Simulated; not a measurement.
Values are calculated unless marked as measured or tabulated.
Gd21+, 43 electrons, occupied as [Ar] 3d10 4s1 4p6 4d7 4f1 (not the ground configuration). Code: a radial shooting solver on a logarithmic mesh with Libxc functionals. Model: scalar-relativistic Kohn-Sham, PBE, spin-unpolarised, spherical densities, finite nucleus; Fermi nuclear charge, rms radius 5.1569 fm.

X-ray form factor f0, the Fourier transform of the density (f0(0) = 43):

sin(theta)/lambda (1/angstrom),f0 (electrons)
0.05,42.882
0.1,42.532
0.15,41.959
0.2,41.181
0.25,40.217
0.3,39.095
0.4,36.488
0.5,33.602
0.6,30.662
0.8,25.304
1,21.181
1.25,17.682
1.5,15.285
2,11.550

Run time: the calculation behind this took 0.19 s on one thread of Intel Xeon Platinum 8259CL. The host was shared with other jobs, which can slow a run.
